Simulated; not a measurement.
Species: AlH, net charge 0, triplet state. This is an excited triplet: at this geometry the singlet lies 1.87 eV lower at CCSD(T)/CBS(aug-cc-pV(T+d)Z,aug-cc-pV(Q+d)Z). 
Structure (B3LYP-D3(BJ)/def2-TZVP minimum search):
SMILES: [AlH]
```xyz
2

Al     0.0000     0.0000    -0.1147
H      0.0000     0.0000     1.4914
```
Charge 0, spin multiplicity 3.

Computed values are from the program. Valence correlation only, unless marked. Open shells are spin-unrestricted. No spin-orbit coupling. No relativistic terms. CBS marks a two-point X^-3 extrapolation of the correlation energy; Hartree-Fock from the larger set (for Q and 5 zeta extrapolated as (X+1)exp(-9√X)).

Question: What is the total energy at CCSD(T)/CBS(cc-pV(Q+d)Z,cc-pV(5+d)Z)?

Answer: -242.4833 Eh.

Question: What is the T1 diagnostic at CCSD/cc-pV(5+d)Z?

Answer: 0.029.

Question: What is the dipole moment at CCSD(T)/aug-cc-pV(D+d)Z?

Answer: 0.57 D.

Question: What is the highest harmonic wavenumber at B3LYP-D3(BJ)/def2-TZVP?

Answer: 1736 cm⁻¹.
